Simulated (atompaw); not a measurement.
Th: PAW (atompaw) pseudisation with PBEsol, scalar-relativistic reference atom.

atompaw 4.2.0.5 input, output lines left out:

```
Th 90
GGA-PBESOL scalarrelativistic loggrid 2001 logderivrange -5 5 251
7 7 6 5 0 0
7 0 1
7 1 0
6 2 3
5 3 0
0 0 0
c
c
c
c
c
v
v
c
c
c
c
v
v
c
c
c
v
c
v
3
3.00 2.25 2.65 2.65
n
n
y
0.65
n
y
4.35
n
custom polynom vanderbiltortho sinc
4 0.5 ultrasoft
2.10
3.00
3.00
3.00
3.00
3.00
3.00
1.70
```

Poles of the logarithmic derivatives, all-electron (AE) and pseudo (PS). s: poles at -3.2, 2.7 (AE) and -3.2, 1.9, 4.8 (PS) Ry. p: poles at -1.4, 4.5 (AE) and -1.4, 4.0 (PS) Ry. d: poles at 0.9 (AE) and 0.9 (PS) Ry. f: poles at -0.1, 4.0 (AE) and -0.1, 4.0 (PS) Ry. Test radius 3.02 bohr.

* Cutoffs needed: 10 Ry and 18 Ry (the cutoffs (Ry, on a coarse ladder) from which the occupation-weighted sum of valence levels, in a spherical-Bessel basis at the reference potential, stays within 10 and 1 mRy of its value at 400 Ry)
* Ghost test: no extra level below or beside the all-electron valence levels (s, p, d, f tested) (spherical-Bessel basis up to 400 Ry, 20 bohr box)
* Lowest eigenvalue of the overlap operator: 0.59 (s channel)
* Overlap eigenvalues printed by atompaw (projector basis): 0.0638, 0.0768, 0.384, 1.45, 21.9, 236, 298, 571
* Share of each valence orbital outside the PAW sphere: 6s 1 %, 7s 80 %, 6p 5 %, 7p 96 %, 6d 49 %, 5f 6 %

Time and hardware: the atompaw run behind this needed 10 s (wall time) on one thread (processor not recorded).
